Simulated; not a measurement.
The cluster C₂₂⁻, 22 atoms. Hardware: 2 threads of AMD EPYC 7R13 on a shared host and a share (18 GiB) of an NVIDIA H100 80GB HBM3.

Correlated methods freeze 22 core orbitals. Single mean-field runs in def2-TZVP are fitted with def2-universal-jkfit.

(1) How many basis functions does each of these runs have, and roughly what does it cost? RPA@PBE/def2-SVP, charge -1 doublet, energy, from earlier orbitals; PBE-D4/def2-SVP, charge -1 doublet, relaxation, 5 steps; CAM-B3LYP-D4/def2-TZVP, charge -1 doublet, energy, from earlier orbitals; PBE0-D4/def2-SVP, charge -1 doublet, energy, from earlier orbitals; PBE-D4/def2-SVP, charge -1 doublet, energy with a search over starts; PBE-D4/def2-SVP, charge -1 doublet, energy, from earlier orbitals; MP2/def2-SVP, charge -1 doublet, energy, from earlier orbitals; PBE-D4/def2-TZVP, charge -1 doublet, energy and forces, from earlier orbitals; PBE0-D4/def2-TZVP, charge -1 doublet, energy, from earlier orbitals; r2SCAN-D4/def2-TZVP, charge -1 doublet, energy, from earlier orbitals.

Results:

(1) Other jobs shared the machine, so times can vary by a factor of up to 3.

```
                                                                          run  functions  fitting or Cholesky vectors  wall time  peak host memory (GiB)
               MP2/def2-SVP, charge -1 doublet, energy, from earlier orbitals        308                         3192       17 s                    0.89
            PBE-D4/def2-SVP, charge -1 doublet, energy, from earlier orbitals        308                         3476       21 s                     1.2
           PBE0-D4/def2-SVP, charge -1 doublet, energy, from earlier orbitals        308                         3192       21 s                    0.99
           RPA@PBE/def2-SVP, charge -1 doublet, energy, from earlier orbitals        308                         3192       31 s                     1.3
                      PBE-D4/def2-SVP, charge -1 doublet, relaxation, 5 steps        308                         3476       38 s                     1.2
        r2SCAN-D4/def2-TZVP, charge -1 doublet, energy, from earlier orbitals        682                         1650       46 s                     1.4
          PBE0-D4/def2-TZVP, charge -1 doublet, energy, from earlier orbitals        682                         1650       50 s                     1.3
     CAM-B3LYP-D4/def2-TZVP, charge -1 doublet, energy, from earlier orbitals        682                         1650       55 s                     1.3
PBE-D4/def2-TZVP, charge -1 doublet, energy and forces, from earlier orbitals        682                         1650       94 s                     1.3
         PBE-D4/def2-SVP, charge -1 doublet, energy with a search over starts        308                         3476    1.9 min                     1.2
```
